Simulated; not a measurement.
Reaction (formal exchange of groups at the Se–C bond): `O=CC([SiH3])[SeH]` + `CBC` → `CBC[SeH]` + `O=CC[SiH3]`

Gas-phase electronic energies from the program, PBE0-D4/def2-TZVP geometries. CBS: MP2 limit from def2 TZ/QZ plus the TZ coupled-cluster correction, frozen cores. DFT in def2-TZVPP. For Se outer-core shells are correlated without core-valence functions, which leaves a few kJ/mol of doubt a bond. Scalar relativity is left out up to krypton. One conformer a species, not always the lowest. Close contacts that the SMILES don't draw, and that count in the energies: Se···B 2.35 Å in `CBC[SeH]`.

| level | ΔE (eV) |
| --- | --- |
| B2PLYP | -0.17 |
| PBE | -0.19 |
| CCSD(T)/def2-TZVPP | -0.22 |
| HF/CBS(def2) | -0.12 |

Q: What does CCSD(T)/CBS give? (An estimate is asked.)

A: the program gave: -0.18 eV. The listed levels differ from it by 0.01, -0.01, -0.04, 0.06 eV.

Largest T1 diagnostic among the species: 0.014.

In def2-TZVPP, CCSD(T) changes the Hartree–Fock value by −0.10 eV (the triples alone add −0.01 eV) and MP2 changes it by −0.09 eV.

CCSD(T)/CBS has its own doubt, a few kJ/mol and more with outer-core shells, so smaller differences from it don't rank the levels.

Wall-clock times of runs on species here (10 to 11 atoms): PBE0-D4/def2-TZVPP single point (4 runs), 2.6 to 4.4 s each; CCSD(T)/def2-TZVPP single point (4 runs), 39 s to 5.5 min each. They ran on 2 to 4 threads of Arm Neoverse V1 or Arm Neoverse V2 (where recorded). Some hosts were shared, so the times are rough. The program was a development build.
